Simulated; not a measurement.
Cost and result for the atomization energy of C₂H₁₀BNO (`C[B-](C)([NH3+])O`) (15 atoms, 14 bonds).

```xyz
15

C     0.723   -1.012    1.021
B     0.303    0.140   -0.020
C    -0.136   -0.357   -1.489
N    -1.117    0.814    0.667
O     1.219    1.257    0.007
H     1.624   -1.520    0.661
H    -0.039   -1.789    1.157
H     0.972   -0.611    2.011
H     0.717   -0.818   -1.997
H    -0.483    0.460   -2.138
H    -0.929   -1.113   -1.475
H    -1.836    0.123    0.852
H    -1.499    1.532    0.061
H    -0.847    1.252    1.543
H     1.331    1.643   -0.861
```

Charge 0, multiplicity 1. All single points use the PBE0-D4/def2-TZVP geometry. It is one conformer, not always the lowest. Program: an electronic-structure code. All runs use 4 threads of an Arm Neoverse V2 on a shared host. Times are those of one run each, without the atoms' runs, and a repeat can differ threefold. Electronic energies, without spin–orbit coupling; frozen cores. CCSD(T)/CBS adds CCSD(T) − MP2 in def2-TZVPP to the MP2 limit, and its time is that of the two runs behind it. T1 = 0.010.

CCSD(T)/CBS is a level of theory with its own doubt, some kJ/mol a heavy atom from the limit and from the frozen cores, so smaller differences don't rank the functionals.

```csv
level,functions,wall time
revPBE-D4/def2-TZVPP,295,2.3 s
BLYP-D4/def2-TZVPP,295,2.3 s
PBE0-D4/def2-TZVPP,295,3 s
BHLYP-D4/def2-TZVPP,295,3.2 s
CAM-B3LYP-D4/def2-TZVPP,295,3.2 s
r2SCAN-D4/def2-TZVPP (with forces),295,5.5 s
r2SCANh-D4/def2-TZVPP,295,5.5 s
ωB97X-V/def2-TZVPP,295,8 s
B97M-V/def2-TZVPP,295,9.5 s
CCSD(T)/def2-SVP,120,9.5 s
MP2/def2-QZVPP,585,31 s
CCSD(T)/def2-TZVPP,295,13 min
CCSD(T)/CBS(def2),–,14 min
```

**Question.** What atomization energy does each give, and how far from CCSD(T)/CBS? (An estimate is asked.)

**Answer.** The program gave:
```
                             level  atomization (kcal/mol)  difference from CCSD(T)/CBS  per bond
              revPBE-D4/def2-TZVPP                  1344.2                         -8.3      -0.6
                BLYP-D4/def2-TZVPP                  1351.2                         -1.3      -0.1
                PBE0-D4/def2-TZVPP                  1354.1                          1.6       0.1
               BHLYP-D4/def2-TZVPP                  1320.4                        -32.1      -2.3
           CAM-B3LYP-D4/def2-TZVPP                  1361.8                          9.3       0.7
r2SCAN-D4/def2-TZVPP (with forces)                  1354.0                          1.5       0.1
             r2SCANh-D4/def2-TZVPP                  1347.5                         -5.0      -0.4
                ωB97X-V/def2-TZVPP                  1353.0                          0.5       0.0
                 B97M-V/def2-TZVPP                  1353.8                          1.3       0.1
                  CCSD(T)/def2-SVP                  1289.2                        -63.3      -4.5
                    MP2/def2-QZVPP                  1353.6                          1.1       0.1
                CCSD(T)/def2-TZVPP                  1321.7                        -30.8      -2.2
                 CCSD(T)/CBS(def2)                  1352.5                          0.0       0.0
```

At CCSD(T), def2-SVP lies −63.3 kcal/mol from the extrapolated value and def2-TZVPP −30.8 kcal/mol: correlation converges slowly with the basis, and small sets miss more of it in the bonded molecule than in its fragments. From r2SCAN to r2SCAN0 (25 % exact exchange), in def2-TZVPP and without D4, the atomization energy moves by −16.1 kcal/mol: exact exchange takes away binding that semilocal exchange gives to molecules. The D4 term adds +9.9 kcal/mol with B3LYP and +5.3 kcal/mol with PBE0; it sums over pairs of atoms, weighted by their polarisabilities, and B3LYP, whose exchange is more repulsive, gets the larger term.

B3LYP here is the variant with VWN-RPA as its local correlation; programs differ in this.
